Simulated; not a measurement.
Input file:

```yaml
crystal:
  periodic: [false, false, false]
  atoms:
    - { symbol: Al, position_ang: [0.0, 0.0, 0.0] }
    - { symbol: F, position_ang: [0.0, 0.0, 1.69] }
    - { symbol: "N", position_ang: [1.6627, 0.0, -0.96] }
    - { symbol: H, position_ang: [2.1293, -0.9179, -1.2118] }
    - { symbol: H, position_ang: [2.1141, 0.9179, -1.2382] }
    - { symbol: O, position_ang: [-1.5415, 0.0, -0.89] }
    - { symbol: Si, position_ang: [-2.6907, -1.2238, -0.8267] }
    - { symbol: H, position_ang: [-2.2881, -2.2198, 0.162] }
    - { symbol: H, position_ang: [-3.9833, -0.6595, -0.4496] }
    - { symbol: H, position_ang: [-2.8007, -1.8572, -2.1376] }
basis:
  gaussian: { orbitals: STO-3G }
hamiltonian:
  xc: b3lyp
relax:
  f_tol: 0.02
  max_steps: 40
```

Run as:

```bash
$ dft run input.yaml --threads 1 --pin off --max-ram 2048MiB --backend cpu --events-out ev --progress --plain --runs-dir out
```

Hardware: 1 thread of Intel(R) Xeon(R) Platinum 8488C (Sapphire Rapids), with other jobs on the host.

Task: Roughly how long does this run take, and how much memory?

Result: 35 s, with a peak of 0.19 GiB, for 15 ionic steps.
